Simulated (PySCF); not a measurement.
H3Si, charge +1, singlet, at a GFN2-xTB geometry (a state made from the parent by changing its charge), with bond 2-1 at 1.3 times its length. Base run: SVWN5/def2-SVP (PySCF).

Here is a job for PySCF.
```python
from pyscf import gto, scf, dft

mol = gto.Mole()
mol.atom = '''
    Si   -0.000000    0.000000    0.000000
    H    -0.812050    1.722517   -0.002276
    H     1.458967   -0.122009   -0.048824
    H    -0.834313   -1.203004    0.050575
'''
mol.basis = 'def2-svp'
mol.charge = 1
mol.spin = 0
mol.verbose = 4
mol.build()

mf = dft.RKS(mol)
mf.xc = 'lda,vwn'
mf.kernel()
```

Variants of this job, named by their change:

| change | ΔE vs base (µEh) | SCF cycles | outcome |
|---|---|---|---|
| base | 0.0 | 8 | converged |
| diis = off; damp = 0.6 (with mf.diis_start_cycle = 200; with mf.max_cycle = 150) | 0.0 | 16 | converged |
| conv_tol = 1e-7 | 0.0 | 7 | converged |
| conv_tol_grad = 1e-3 | 0.0 | 8 | converged |
| level_shift = 1.0 (with mf.max_cycle = 100) | 0.0 | 34 | converged |
| diis_space = 4 | 0.0 | 8 | converged |
| init_guess = sap | 0.0 | 8 | converged |
| diis_space = 2 | 0.0 | 12 | converged |
| conv_tol_grad = 1e-7 | 0.0 | 9 | converged |
| conv_tol = 1e-6 | 0.0 | 6 | converged |
| diis = off (with mf.max_cycle = 100) | - | 100 | not converged |
| init_guess = vsap | 0.0 | 8 | converged |
| diis = off; damp = 0.3 (with mf.diis_start_cycle = 200; with mf.max_cycle = 150) | 0.0 | 23 | converged |
